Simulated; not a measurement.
Species: Pa LX. Configuration: [Ar] 3d10 4s2 4p2.

All-electron calculation, scalar-relativistic Kohn-Sham, LB94 model potential, spin-polarised, spherical densities, finite nucleus; open shells are filled with parallel spins first (spin-orbit coupling, left out, can overturn this in heavy ions); Fermi nuclear charge, rms radius 5.6995 fm. Program: a radial shooting solver on a logarithmic mesh with Libxc functionals.

Energy parts (eV):
| part | energy |
|---|---|
| kinetic | 787165.03 |
| electron-nucleus | -1549624.75 |
| Hartree | 109680.17 |
(The LB94 potential has no energy functional, so no total or exchange-correlation energy is given.)

Orbitals (lengths in bohr, moments of r in powers of bohr; r(max) is where P^2 peaks; r(90%) holds 90 % of the orbital's charge):
| orbital | occ. | eigenvalue (eV) | <r^4> | r(max) | r(90%) | <1/r> |
|---|---|---|---|---|---|---|
| 1s up | 1 | -116776.6 | 2.064e-07 | 0.008282 | 0.0256 | 120.4 |
| 1s down | 1 | -116776.3 | 2.064e-07 | 0.008282 | 0.0256 | 120.4 |
| 2s up | 1 | -24600.46 | 0.00002815 | 0.04903 | 0.0906 | 28.42 |
| 2s down | 1 | -24598.63 | 0.00002815 | 0.04904 | 0.0906 | 28.42 |
| 2p up | 3 | -21116.24 | 0.00002522 | 0.04175 | 0.0881 | 23.90 |
| 2p down | 3 | -21113.66 | 0.00002522 | 0.04175 | 0.0881 | 23.90 |
| 3s up | 1 | -8644.100 | 0.0009300 | 0.1377 | 0.216 | 10.65 |
| 3s down | 1 | -8643.140 | 0.0009319 | 0.1378 | 0.217 | 10.64 |
| 3p up | 3 | -7663.916 | 0.001067 | 0.1397 | 0.225 | 9.393 |
| 3p down | 3 | -7663.316 | 0.001069 | 0.1398 | 0.225 | 9.387 |
| 3d up | 5 | -6831.008 | 0.0007903 | 0.1136 | 0.210 | 8.734 |
| 3d down | 5 | -6830.365 | 0.0007920 | 0.1136 | 0.210 | 8.731 |
| 4s up | 1 | -4249.908 | 0.01276 | 0.2895 | 0.413 | 5.237 |
| 4s down | 1 | -4247.847 | 0.01267 | 0.2890 | 0.412 | 5.257 |
| 4p up | 2 | -3881.140 | 0.01533 | 0.3024 | 0.433 | 4.754 |
| 4p down | 0 | -3877.788 | 0.01522 | 0.3018 | 0.432 | 4.772 |

The highest occupied level is 4p up at -3881.1 eV. The spin density at the nucleus is -141.5 e/bohr^3 (1s -78.7, 2s 87.9, 3s 119.6, 4s -270.3). Spin moment in Bohr magnetons: 2.

The calculation behind this took 0.16 s of wall time on one thread (processor not recorded).
